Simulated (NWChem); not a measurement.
|  | SMILES | formula | geometry optimised at |
|---|---|---|---|
| A | Cl[Si@@H](F)NC | CH5ClFNSi | PBE-D3(BJ)/def2-SVP |
| B | C(#N)O[SiH2]F | CH2FNOSi | B3LYP/6-31G* (spherical d) |
| C | N[SiH](N)N | SiN3H7 | PBE0/def2-SVP |
| D | [SiH]1(OC(=O)O1)C | C2H4O3Si | PBE-D3(BJ)/def2-SVP |

Q: Rank by solvation free energy in water, lowest first, as NWChem gives it at PBE0/6-31G* with SMD on gas-phase geometries. Flexible species stand in one conformer each, which need not be the lowest.

A: D (-6.4 kcal/mol), C (-4.9 kcal/mol), A (-1.7 kcal/mol), B (-1.0 kcal/mol)
